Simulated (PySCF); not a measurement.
Isomers of C4H7NO2, mass 101.048 u with the commonest isotopes. The calculation used wB97X-D/def2-SVPD in PySCF (dipole) on a GFN2-xTB geometry, gas phase. One conformer each, none proved a minimum here; rigid rotors.

Problem. Order these by radius of gyration √(Σ m r²/M), smallest first.
A. `[CH2:1]=[C:2]([O:3][CH3:4])[C:5]([NH2:6])=[O:7]` with C1–C2–O3–C4 0°, C1–C2–C5–N6 180°, C2–C5–N6–H 0° and 180°
B. `[H]/[N:1]=[CH:2]\[CH2:3][CH2:4][O:5][CH:6]=[O:7]` with N1–C2–C3–C4 -7°, C2–C3–C4–O5 61°, C3–C4–O5–C6 78°, C4–O5–C6–O7 1°
C. `[CH3:1]/[CH:2]=[N:3]\[CH2:4][O:5][CH:6]=[O:7]` with C2–N3–C4–O5 4°, N3–C4–O5–C6 116°, C4–O5–C6–O7 1°
D. `[N:1]#[C:2][CH2:3][O:4][CH2:5][CH2:6][OH:7]` with C2–C3–O4–C5 -67°, C3–O4–C5–C6 180°, O4–C5–C6–O7 65°, C5–C6–O7–H -56°
E. `[H]/[N:3]=[C:2](\[CH3:1])[CH2:4][O:5][CH:6]=[O:7]` with C1–C2–C4–O5 166°, C2–C4–O5–C6 -70°, C4–O5–C6–O7 -5°
F. `[NH2:1][C:2](=[O:3])[CH:4]1[CH2:5][O:6][CH2:7]1` with H–N1–C2–O3 0° and 180°, N1–C2–C4–C5 -48°, C2–C4–C5–O6 105°, C4–C5–O6–C7 11°, C5–O6–C7–C4 -11°, C2–C4–C7–O6 -105°

Solution. F (1.745 Å), E (1.802 Å), A (1.853 Å), B (1.884 Å), C (1.919 Å), D (2.158 Å).

Problem. Order these by rotational constant B, smallest first.
A. `[H]/[N:1]=[CH:2]\[CH2:3][CH2:4][O:5][CH:6]=[O:7]` with N1–C2–C3–C4 -7°, C2–C3–C4–O5 61°, C3–C4–O5–C6 78°, C4–O5–C6–O7 1°
B. `[H]/[N:3]=[C:2](\[CH3:1])[CH2:4][O:5][CH:6]=[O:7]` with C1–C2–C4–O5 166°, C2–C4–O5–C6 -70°, C4–O5–C6–O7 -5°
C. `[NH2:1][C:2](=[O:3])[CH:4]1[CH2:5][O:6][CH2:7]1` with H–N1–C2–O3 0° and 180°, N1–C2–C4–C5 -48°, C2–C4–C5–O6 105°, C4–C5–O6–C7 11°, C5–O6–C7–C4 -11°, C2–C4–C7–O6 -105°
D. `[CH2:1]=[C:2]([O:3][CH3:4])[C:5]([NH2:6])=[O:7]` with C1–C2–O3–C4 0°, C1–C2–C5–N6 180°, C2–C5–N6–H 0° and 180°
E. `[N:1]#[C:2][CH2:3][O:4][CH2:5][CH2:6][OH:7]` with C2–C3–O4–C5 -67°, C3–O4–C5–C6 180°, O4–C5–C6–O7 65°, C5–C6–O7–H -56°

Solution. E (1203 MHz), A (1688 MHz), B (1857 MHz), C (1992 MHz), D (2038 MHz).

Problem. Order these by rotational constant A, smallest first.
A. `[CH3:1]/[CH:2]=[N:3]\[CH2:4][O:5][CH:6]=[O:7]` with C2–N3–C4–O5 4°, N3–C4–O5–C6 116°, C4–O5–C6–O7 1°
B. `[H]/[N:3]=[C:2](\[CH3:1])[CH2:4][O:5][CH:6]=[O:7]` with C1–C2–C4–O5 166°, C2–C4–O5–C6 -70°, C4–O5–C6–O7 -5°
C. `[N:1]#[C:2][CH2:3][O:4][CH2:5][CH2:6][OH:7]` with C2–C3–O4–C5 -67°, C3–O4–C5–C6 180°, O4–C5–C6–O7 65°, C5–C6–O7–H -56°
D. `[H]/[N:1]=[CH:2]\[CH2:3][CH2:4][O:5][CH:6]=[O:7]` with N1–C2–C3–C4 -7°, C2–C3–C4–O5 61°, C3–C4–O5–C6 78°, C4–O5–C6–O7 1°
E. `[CH2:1]=[C:2]([O:3][CH3:4])[C:5]([NH2:6])=[O:7]` with C1–C2–O3–C4 0°, C1–C2–C5–N6 180°, C2–C5–N6–H 0° and 180°
F. `[NH2:1][C:2](=[O:3])[CH:4]1[CH2:5][O:6][CH2:7]1` with H–N1–C2–O3 0° and 180°, N1–C2–C4–C5 -48°, C2–C4–C5–O6 105°, C4–C5–O6–C7 11°, C5–O6–C7–C4 -11°, C2–C4–C7–O6 -105°

Solution. B (4846 MHz), E (5026 MHz), A (5129 MHz), D (5320 MHz), F (5605 MHz), C (8187 MHz).

| SMILES | point group | Ia (u·Å²) | Ib (u·Å²) | Ic (u·Å²) | κ | μa (D) | μb (D) | μc (D) |
| --- | --- | --- | --- | --- | --- | --- | --- | --- |
| [H]/N=C(\C)COC=O | C1 | 104.29 | 272.09 | 279.96 | -0.97 | 2.53 | 1.54 | 0.82 |
| [H]/N=C\CCOC=O | C1 | 95.00 | 299.32 | 322.81 | -0.93 | 0.26 | 0.89 | 1.58 |
| C=C(OC)C(N)=O | Cs | 100.56 | 248.01 | 345.36 | -0.68 | 3.57 | 2.33 | 0.01 |
| C/C=N\COC=O | C1 | 98.54 | 299.48 | 346.11 | -0.88 | 1.87 | 1.77 | 1.46 |
| NC(=O)C1COC1 | Cs | 90.17 | 253.72 | 271.37 | -0.93 | 1.76 | 1.36 | 0.01 |
| N#CCOCCO | C1 | 61.73 | 419.94 | 459.82 | -0.97 | 0.56 | 1.88 | 0.82 |

Run times: 6 timed runs behind this (TDDFT wB97X-D/def2-SVPD; inputs of 14 atoms) took 55 to 64 s of wall time each (median 62 s), on one thread of Arm Neoverse N1 (where recorded). Some hosts were shared with other jobs, which can slow a run.
